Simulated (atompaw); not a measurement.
**Logarithmic derivatives: indium (In), PAW (atompaw)**

In (Z = 49), PAW, made with atompaw 4.2.0.5 (LDA (PW92), scalar-relativistic). Core [Kr], reference 4d10 5s1.5 5p1.5. Waves: 5s (bound): rc 3.00 bohr; 5s channel at 2.1 Ry: rc 1.80 bohr; 5p (bound): rc 3.00 bohr; 5p channel at 3.6 Ry: rc 3.00 bohr; 4d (bound): rc 1.40 bohr; 4d channel at -0.5 Ry: rc 1.40 bohr. Local part: ultrasoft scheme with l = 3 at 1 Ry, radius 2.40 bohr. Core correction: smooth core density matched at 2.10 bohr. Augmentation charge: sinc compensation charge, radius 2.90 bohr; PAW radius 3.00 bohr; waves and projectors: custom polynom vanderbiltortho.

The phase is arctan(r·u′/u) with u = r·R(r), unwrapped; energies in Ry, scanned from -3 to 5 Ry. A pole is an energy at which the radial function vanishes at the test radius. The pseudo phase is shifted by a multiple of π to meet the all-electron one at the reference energy, and phase errors are pseudo minus all-electron; the curves can meet again beyond the range given. Levels narrower than the energy grid can be missing from the lists of poles.

**Question.** For each channel, where are the poles, and over which energies does the pseudopotential scatter like the atom?

**Answer.**

```json
{"channel": "s", "radius (bohr)": "3.00", "reference energy (Ry)": "-0.66", "poles, all-electron": "0.15", "poles, pseudo": "0.14", "unbroken range about the reference energy with phases within 0.05 rad": "below 1.6", "phase error 1 Ry above the reference energy (rad)": "-0.004"}
{"channel": "p", "radius (bohr)": "3.00", "reference energy (Ry)": "-0.22", "poles, all-electron": "1.15", "poles, pseudo": "1.15", "unbroken range about the reference energy with phases within 0.05 rad": "the whole range", "phase error 1 Ry above the reference energy (rad)": "-0.001"}
{"channel": "d", "radius (bohr)": "3.00", "reference energy (Ry)": "-1.44", "poles, all-electron": "-1.39, 2.99", "poles, pseudo": "-1.39, 3.00", "unbroken range about the reference energy with phases within 0.05 rad": "the whole range", "phase error 1 Ry above the reference energy (rad)": "+0.000"}
```

Phases in the s channel:

```tsv
E (Ry)	all-electron	pseudo
-3.00	1.339	1.338
-2.76	1.323	1.322
-2.52	1.304	1.302
-2.28	1.279	1.277
-2.04	1.244	1.242
-1.80	1.195	1.193
-1.56	1.117	1.114
-1.32	0.972	0.968
-1.08	0.628	0.623
-0.84	-0.266	-0.268
-0.60	-1.057	-1.057
-0.36	-1.351	-1.352
-0.12	-1.484	-1.486
0.12	-1.562	-1.565
0.36	-1.618	-1.621
0.60	-1.662	-1.667
0.84	-1.702	-1.708
1.08	-1.743	-1.751
1.32	-1.787	-1.798
1.56	-1.841	-1.864
1.80	-1.911	-1.898
2.04	-2.015	-2.015
2.28	-2.186	-2.183
2.52	-2.508	-2.482
2.76	-3.101	-3.014
3.00	-3.744	-3.634
3.24	-4.115	-4.030
3.48	-4.307	-4.243
3.72	-4.418	-4.366
3.96	-4.489	-4.446
4.20	-4.540	-4.500
4.44	-4.577	-4.541
4.68	-4.606	-4.572
4.92	-4.630	-4.597
```

Run time: the atompaw run behind this took 2.7 s (wall time) on one thread (processor not recorded).
